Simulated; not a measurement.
Isolated molecules relaxed with PBE0-D4/def2-TZVP; ΔE leaves out vibrations. CCSD(T)/CBS adds triple-zeta CCSD(T) − MP2 to the extrapolated MP2 energy (def2 sets, frozen cores). This one scheme is used for every species. DFT in def2-TZVPP. B3LYP here is the variant with VWN-RPA as its local correlation; programs differ in this. Each species was taken in one conformer, which may not be the lowest.

`BO[SiH]([SiH3])Cl` + `C[SiH2]N` → `BN[SiH2]C` + `O[SiH]([SiH3])Cl`  (ligand exchange at a B–O bond)

(1) Is it downhill or uphill in electronic energy at CCSD(T)/CBS, and by how much? (Best estimate.)

(2) What do these levels give: PBE-D4, r2SCAN-D4, PBE0-D4, B3LYP-D4, ωB97X-V, ωB97M-V, r2SCAN, PBE0, CCSD(T)/def2-TZVPP, HF/def2-QZVPP, SCS-MP2/def2-QZVPP, MP2/CBS(def2)? (Estimate.)

Largest T1 diagnostic among the species: 0.013.

## Answers

(1) Computed: Downhill: ΔE = -0.10 eV.

(2) The program gave: PBE-D4 -0.16, r2SCAN-D4 -0.12, PBE0-D4 -0.14, B3LYP-D4 -0.09, ωB97X-V -0.09, ωB97M-V -0.11, r2SCAN -0.12, PBE0 -0.14, CCSD(T)/def2-TZVPP -0.11, HF/def2-QZVPP 0.02, SCS-MP2/def2-QZVPP -0.08, MP2/CBS(def2) -0.11 eV.

In def2-TZVPP, CCSD(T) changes the Hartree–Fock value by −0.12 eV (the triples alone add −0.02 eV) and MP2 changes it by −0.13 eV.

Wall-clock times of runs on species here (9 to 12 atoms): PBE-D4/def2-TZVPP single point (4 runs), 2.6 to 4.6 s each on 2 to 4 threads; PBE0-D4/def2-TZVP vibrational analysis (3 runs), 96 s to 3.8 min each on 2 threads. The processor was Arm Neoverse V1 (where recorded). Some hosts were shared, so the times are rough. The program was a development build.
